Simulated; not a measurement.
Tl LVI, configuration [Ar] 3d8. All-electron calculation, Dirac Kohn-Sham, LDA (Slater exchange, Perdew-Zunger correlation), spin-unpolarised, spherical densities, finite nucleus; open shells are shared between the two j in proportion to 2j + 1; Fermi nuclear charge, rms radius 5.4759 fm. Program: a radial shooting solver on a logarithmic mesh with Libxc functionals.

Unscreened Slater integrals over Kohn-Sham orbitals (eV). Large and small components are both included.

\begin{tabular}{lr}
integral & value \\ \hline
F0(3d5/2,3d5/2) & 157.27 \\
F2(3d5/2,3d5/2) & 81.094 \\
F4(3d5/2,3d5/2) & 52.405 \\
F0(3d5/2,3d3/2) & 159.47 \\
F2(3d5/2,3d3/2) & 81.758 \\
G2(3d5/2,3d3/2) & 79.880 \\
G4(3d5/2,3d3/2) & 51.591 \\
F0(3d5/2,3p3/2) & 145.56 \\
F2(3d5/2,3p3/2) & 69.511 \\
G1(3d5/2,3p3/2) & 73.014 \\
G3(3d5/2,3p3/2) & 49.053 \\
F0(3d5/2,3p1/2) & 152.72 \\
G3(3d5/2,3p1/2) & 54.437 \\
F0(3d3/2,3d3/2) & 161.80 \\
F2(3d3/2,3d3/2) & 82.581 \\
F0(3d3/2,3p3/2) & 147.26 \\
F2(3d3/2,3p3/2) & 69.219 \\
G1(3d3/2,3p3/2) & 71.340 \\
G3(3d3/2,3p3/2) & 47.910 \\
F0(3d3/2,3p1/2) & 154.73 \\
G1(3d3/2,3p1/2) & 83.545 \\
F0(3p3/2,3p3/2) & 138.80 \\
F2(3p3/2,3p3/2) & 69.055 \\
F0(3p3/2,3p1/2) & 144.55 \\
G2(3p3/2,3p1/2) & 69.083 \\
F0(3p1/2,3p1/2) & 151.43 \\
\end{tabular}

Timing: the run behind this took 0.09 s (wall time) on one thread (processor not recorded).
